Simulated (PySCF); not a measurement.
Atoms are numbered as in `[CH3:1][CH2:2][n:3]1[n:4][c:5]([F:6])[cH:7][c:8]1[CH:9]1[CH2:10][CH2:11]1`. Each H is labelled by its parent atom. Ha(C10), Ha(C11) are cis to C8 on the ring; Hb(C10), Hb(C11) are trans to C8 on the ring.

Calculated, not measured (PySCF 2.14.0 with density-fitted response routines): coordinates at the GFN2-xTB level, PBE0/pcSseg-1 with gauge-including orbitals. No relativistic terms, one conformer, fast rotation and ring inversion assumed for equivalent nuclei, in vacuum.

List the cross peaks expected in HSQC, COSY and HMBC spectra.

Answers



HSQC (one-bond C–H):
```
                    δH              δC
          5.16 (H(C7))       88.5 (C7)
          4.21 (H(C2))       47.3 (C2)
          1.59 (H(C9))       10.0 (C9)
          1.36 (H(C1))       18.6 (C1)
1.12 (Hb(C10)/Hb(C11))  14.5 (C10/C11)
0.70 (Ha(C10)/Ha(C11))  14.5 (C10/C11)
```

COSY cross peaks (H two or three bonds apart, from the bond graph; peaks can be absent where the dihedral angle is near 90°):
```
                    δH                      δH
          4.21 (H(C2))            1.36 (H(C1))
          1.59 (H(C9))  1.12 (Hb(C10)/Hb(C11))
          1.59 (H(C9))  0.70 (Ha(C10)/Ha(C11))
1.12 (Hb(C10)/Hb(C11))  0.70 (Ha(C10)/Ha(C11))
```

HMBC (two and three bonds, from the bond graph):
```
                    δH                                     δC
          5.16 (H(C7))      172.2 (C5), 150.5 (C8), 10.0 (C9)
          4.21 (H(C2))                  150.5 (C8), 18.6 (C1)
          1.59 (H(C9))  150.5 (C8), 88.5 (C7), 14.5 (C10/C11)
          1.36 (H(C1))                              47.3 (C2)
1.12 (Hb(C10)/Hb(C11))  150.5 (C8), 14.5 (C10/C11), 10.0 (C9)
0.70 (Ha(C10)/Ha(C11))  150.5 (C8), 14.5 (C10/C11), 10.0 (C9)
```

References, each an isolated molecule treated in the same way: TMS for 1H and 13C.

Short H···H contacts in this conformer between protons four or more bonds apart (candidates for NOE cross peaks, intensity ∝ r⁻⁶): H(C2)···H(C9) 2.25 Å, H(C7)···Ha(C10) 2.55 Å, H(C1)···H(C9) 2.58 Å.

Shifts are as computed. Against solution values, carbons near 30 ppm lie about +3 ppm off and those near 130 ppm about +5 ppm. Of 1211 compounds with measured shifts, 218 miss one by over three times the rms of a fit or turn the order of signals round; such compounds aren't used in these exercises.

Cost: the PBE0/pcSseg-1 NMR shielding run behind this (22 atoms in its input) took 66 s (wall time) on one thread of Intel Xeon Platinum 8488C, with a peak memory of 1.1 GiB. The host was shared, so the time is rough.
